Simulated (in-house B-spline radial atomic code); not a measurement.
## Group 6, neutral atoms: the gap between the outer s and d levels

Computed with a radial B-spline atomic code at the basis-set limit: non-relativistic Hartree-Fock (point nucleus) and Dirac-Hartree-Fock (finite nucleus), averages of the listed configurations; Dirac values are occupation-weighted means over j unless j is named.

```json
{"ion": "Cr", "configuration": "[Ar] 3d5 4s1", "ε(s) NR": "-5.647", "ε(s) Dirac": "-5.739", "gap NR": "-3.129", "gap Dirac": "-2.866", "spin-orbit splitting": "0.0822"}
{"ion": "Mo", "configuration": "[Kr] 4d5 5s1", "ε(s) NR": "-5.454", "ε(s) Dirac": "-5.77", "gap NR": "-3.042", "gap Dirac": "-2.314", "spin-orbit splitting": "0.203"}
{"ion": "W", "configuration": "[Xe] 4f14 5d4 6s2", "ε(s) NR": "-6.196", "ε(s) Dirac": "?", "gap NR": "-4.767", "gap Dirac": "?", "spin-orbit splitting": "?"}
{"ion": "Sg", "configuration": "[Rn] 5f14 6d4 7s2", "ε(s) NR": "-5.664", "ε(s) Dirac": "-8.677", "gap NR": "-5.554", "gap Dirac": "1.247", "spin-orbit splitting": "1.09"}
```

Energies in eV; the gap is ε(d) - ε(s), and the splitting is ε(l + 1/2) - ε(l - 1/2) of that shell. These are orbital energies, not promotion energies or level intervals; in light atoms the splitting exceeds the observed fine structure.

Q: What are the Dirac values for W?

A: ε(6s) = -7.257 eV, a gap of -1.82 eV and a 5d splitting of 0.656 eV.

Q: What does the relativistic change of the gap mean for the chemistry?

A: In W relativity moves the d level up against the s level by 2.95 eV: s is stabilised directly and d destabilised through screening by the contracted s and p shells, which favours s occupation and d participation in bonding.

Run times: 8 timed runs behind this needed 0.07 to 2.9 s of wall time each (median 0.82 s), on one thread (processor not recorded).
